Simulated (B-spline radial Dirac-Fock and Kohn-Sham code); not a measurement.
**Ionisation of each subshell: Cf⁶⁹⁺**

System: Cf⁶⁹⁺, configuration [Ar] 3d10 4s1; nuclear rms radius 5.8435 fm (A = 251).

These are calculated numbers from a B-spline atomic structure program; the model is Dirac-Fock ΔSCF + Breit + QED. Correlation and solid-state effects are left out. Energies are counted from the vacuum level. Subshells whose hole state is unreliable or did not converge are left out.

All terms are in eV, carry their sign (relaxation lowers the binding energy) and add up to the binding energy; ⟨r⟩ is the mean radius of the orbital in the initial state.

```
subshell  −ε (Koopmans)  relaxation    Gaunt  retardation      QED  binding energy  ⟨r⟩ (bohr)
       K       140670.2      -64.07  -660.20        63.50  -322.50        139687.0       0.012
      L1        30805.4      -23.71   -85.12         6.84   -56.15         30647.3       0.051
      L2        29926.2      -27.21  -141.36        12.57    -6.50         29763.7       0.041
      L3        24624.1      -20.91   -86.95        21.36    -8.00         24529.6       0.052
      M2        10768.5       -4.52   -31.79         2.50    -2.17         10732.5       0.122
      M3         9456.3       -3.15   -19.52         4.97    -2.48          9436.2       0.140
      M4         8884.1       -4.71   -15.16         1.66     0.66          8866.6       0.120
      M5         8625.3       -4.10   -11.19         1.81     0.05          8611.9       0.126
      N1         5536.6       -0.30    -7.24         0.84    -4.83          5525.1       0.258
```

For the deepest level, K (1s), the Breit terms make up -0.427 % of the binding energy, QED -0.231 % and orbital relaxation -0.046 %.

Spin-orbit splittings: 2p 5234.2 eV, 3p 1296.4 eV, 3d 254.7 eV.

Going to the tabulated ground configuration of the next ion removes an electron from N1 (4s), computed at 5525.1 eV. NIST lists 5520 ± 50 eV as the ionisation energy of this species (theoretical), -5.10 eV from the computed value, within the stated uncertainty.
